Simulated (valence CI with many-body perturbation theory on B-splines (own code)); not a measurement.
Mc LXXXIII: key properties

Method: valence CI with perturbative core correlation (CI+MBPT): five valence electrons over a frozen Dirac-Fock core [Ar] 3d10, a basis of 9 s, 9 p, 8 d, 6 f, 3 g, 1 h functions for each j, with the one-electron correlation potential Σ1 (screened to all orders), the two-electron term Σ2, the three-electron term Σ3, Breit, model QED; selected single and double excitations, second order for the rest (own B-spline code, finite nucleus).

The last digits are not significant, and no measured levels were compared; by estimate large intervals hold to a few tenths of a per cent, small ones and those within an open d or f shell to about a per cent. Among the levels kept, up to 620 cm⁻¹ of a level comes from second order outside the variational space, and about a tenth of that is noise between levels of different J, which matters for small intervals. The start configuration was taken from a lighter ion of the sequence.

Levels are named by their leading jj configuration (3d3/2^4 stands for four electrons in 3d with j = 3/2), which in mixed levels can hold well under half, so a name can repeat and another be missing.

Rates and lifetimes use the calculated energies. Strong lines usually hold to 10 to 20 %, long lifetimes can be off by a factor of two.

Q: What is the ground level?

A: (4s^2 4p1/2^2 4p3/2) J=3/2, composition 50 % 4s2 4p3 2P° + 28 % 4s2 4p3 2D° + 23 % 4s2 4p3 4S°, g = 1.323.

Q: Where does the other parity begin?

A: At (4s^2 4p1/2^2 4d3/2) J=3/2, 22.87 Ry.

Q: Among levels below 147.56 Ry, which E1 lines absorb most strongly from the ground level?

A: to (4s^2 4p1/2 4p3/2 4d3/2) J=5/2 at 0.8547 nm, f = 1.01; to (4s^2 4p1/2 4p3/2 4d3/2) J=3/2 at 0.8522 nm, f = 0.998; to (4s 4p1/2^2 4p3/2^2) J=3/2 at 0.9152 nm, f = 0.450.

Q: Name the longest-lived excited levels whose lifetime is computed, and their main decay.

A: (4s^2 4p1/2 4p3/2 4d5/2) J=9/2 at 118.81 Ry lives 269 ps, mostly by E2 to (4s^2 4p1/2^2 4d5/2) J=5/2; (4s^2 4p1/2 4p3/2^2) J=1/2 at 82.78 Ry lives 119 ps, mostly by M1 to (4s^2 4p1/2^2 4p3/2) J=3/2; (4s^2 4p1/2 4p3/2 4d5/2) J=7/2 at 118.05 Ry lives 88.7 ps, mostly by M1 to (4s^2 4p1/2^2 4d5/2) J=5/2.

Q: What are the static dipole polarisabilities of the lowest levels?

A: (4s^2 4p1/2^2 4p3/2) J=3/2 0.00256 (tensor 5.9e-05) bohr³, of which the core gives 0.000241.

Timing: the calculation behind this took 3.9 min of wall time on one thread of Arm Neoverse V1. The host was shared with other jobs, which can slow a run.
